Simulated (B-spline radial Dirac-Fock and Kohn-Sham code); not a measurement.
**Binding energies of No³⁺**

System: nobelium as No³⁺, [Rn] 5f11 6d2 (an excited configuration); nuclear rms radius 5.8989 fm (A = 259).

Input of the calculation (task.json; shells as n, l, electrons):

```json
{"items": [{
  "Z": 102,
  "q": 3,
  "cfg": [[1, 0, 2], [2, 0, 2], [2, 1, 6], [3, 0, 2], [3, 1, 6], [3, 2, 10], [4, 0, 2], [4, 1, 6], [4, 2, 10], [4, 3, 14], [5, 0, 2], [5, 1, 6], [5, 2, 10], [5, 3, 11], [6, 0, 2], [6, 1, 6], [6, 2, 2]],
  "A": 259,
  "rrms": 5.8989,
  "do": ["binding"]
}]}
```

Run with: `python xray_run.py task.json out`

Level of theory: relaxed Dirac-Fock hole states (ΔSCF) with Breit and QED corrections and a finite nucleus; a B-spline atomic structure program. Correlation and solid-state effects are left out. Energies are counted from the vacuum level. Subshells whose hole state is unreliable or did not converge are left out.

All terms are in eV, carry their sign (relaxation lowers the binding energy) and add up to the binding energy; ⟨r⟩ is the mean radius of the orbital in the initial state.

```tsv
subshell	−ε (Koopmans)	relaxation	Gaunt	retardation	QED	binding energy	⟨r⟩ (bohr)
1s	150433.8	-116.49	-768.35	74.92	-372.10	149251.8	0.012
2s	29511.1	-69.91	-99.31	8.09	-66.11	29283.8	0.048
2p1/2	28545.9	-76.67	-165.58	14.11	-8.98	28308.8	0.038
2p3/2	22054.1	-68.06	-98.19	24.89	-9.43	21903.4	0.050
3s	7813.3	-40.66	-20.70	1.79	-15.43	7738.3	0.125
3p1/2	7369.6	-42.59	-33.93	2.27	-2.58	7292.8	0.117
3p3/2	5820.9	-37.84	-19.55	5.23	-2.67	5766.1	0.138
3d3/2	5139.0	-42.01	-14.95	1.54	0.96	5084.5	0.118
3d5/2	4848.2	-40.55	-10.60	1.67	0.28	4799.0	0.124
4s	2186.4	-20.30	-5.09	0.45	-4.26	2157.2	0.270
4p1/2	1978.2	-20.61	-8.41	0.52	-0.62	1949.1	0.267
4p3/2	1549.3	-18.10	-4.34	1.31	-0.67	1527.5	0.305
4d3/2	1223.4	-18.63	-2.68	0.23	0.29	1202.6	0.298
4d5/2	1147.8	-17.93	-1.60	0.27	0.11	1128.7	0.309
5s	558.3	-8.91	-1.22	0.10	-1.15	547.1	0.549
5p1/2	469.2	-8.60	-1.98	0.10	-0.14	458.6	0.565
5p3/2	356.9	-7.13	-0.90	0.31	-0.15	349.0	0.643
5d3/2	224.1	-6.34	-0.38	0.02	0.08	217.5	0.699
5d5/2	207.0	-5.93	-0.14	0.04	0.04	201.0	0.726
5f	56.67	-3.87	0.18	-0.04	0.05	52.99	0.962
6s	115.7	-2.03	-0.23	0.01	-0.25	113.2	1.189
6p1/2	85.19	-1.75	-0.34	0.01	-0.02	83.08	1.291
6p3/2	64.03	-1.12	-0.12	0.05	-0.02	62.82	1.520
6d	31.41	-0.37	0.00	0.00	0.01	31.04	2.163
```

For the deepest level, K (1s), the Breit terms make up -0.465 % of the binding energy, QED -0.249 % and orbital relaxation -0.078 %.

Spin-orbit splittings: 2p 6405.4 eV, 3p 1526.7 eV, 3d 285.5 eV, 4p 421.6 eV, 4d 73.99 eV, 5p 109.6 eV, 5d 16.49 eV.
